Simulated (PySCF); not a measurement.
Geometry:
| atom | x (Å) | y (Å) | z (Å) |
| --- | --- | --- | --- |
| Zn1 | 0.807 | -0.028 | 0.771 |
| C2 | 0.129 | -0.135 | 2.628 |
| H3 | -0.974 | -0.129 | 2.652 |
| H4 | 0.473 | 0.708 | 3.252 |
| H5 | 0.460 | -1.058 | 3.136 |
| C6 | 2.184 | 0.065 | -0.654 |
| H7 | 1.723 | 0.114 | -1.656 |
| H8 | 2.853 | -0.813 | -0.648 |
| H9 | 2.832 | 0.954 | -0.552 |
| N10 | -0.581 | 1.698 | -0.114 |
| C11 | -0.741 | 2.780 | -0.486 |
| C12 | -0.925 | 4.141 | -0.952 |
| H13 | -1.899 | 4.529 | -0.621 |
| H14 | -0.882 | 4.172 | -2.051 |
| H15 | -0.130 | 4.784 | -0.549 |
| N16 | -0.541 | -1.741 | -0.211 |
| C17 | -0.748 | -2.851 | -0.453 |
| C18 | -0.997 | -4.249 | -0.750 |
| H19 | -1.003 | -4.410 | -1.837 |
| H20 | -1.967 | -4.558 | -0.337 |
| H21 | -0.207 | -4.870 | -0.304 |

Computational details: PBE0-D3(BJ)/def2-SVP geometry, B3LYP/pcSseg-1 (pcSseg-2 on Zn) with gauge-including orbitals, in PySCF 2.14 (no solvent model, no relativistic terms, fast rotation and ring inversion assumed for equivalent nuclei, single conformer).

Referencing at the same level of theory: ¹³C, ¹H vs TMS; ¹⁵N against NH3.

```csv
atoms,nucleus,count,δ (ppm)
C2/C6,¹³C,2,-13.5
C11/C17,¹³C,2,120.0
C12/C18,¹³C,2,0.9
N10/N16,¹⁵N,2,?
H13/H14/H15/H19/H20/H21,¹H,6,?
H3/H4/H5/H7/H8/H9,¹H,6,-0.94
```

Question: Estimate the values marked ?.

Answer: 
- H13/H14/H15/H19/H20/H21: 1.89 ppm, hydrogen on a carbon bonded to C
- N10/N16: 287.4 ppm, nitrogen bonded to C, Zn

Shifts are as computed, not scaled to solution data. Of 1328 compounds with measured shifts, 309 miss one by over three times the rms of a fit or turn the order of signals round; such compounds aren't used in these exercises. Signals without a measured value on file couldn't be tested in this way. Experimental scales use liquid or dissolved standards, which lie at an offset from isolated NH3 (liquid NH3: subtract about 20 ppm). Unscaled 15N shifts of sp2 nitrogen often come out too high even then, by a few to some tens of ppm.

The B3LYP/pcSseg-1 Zn:pcSseg-2 NMR shielding run behind this (21 atoms in its input) took 33 s on 2 threads of Intel Xeon Platinum 8488C, with a peak memory of 2.2 GiB. The host was shared with other jobs.
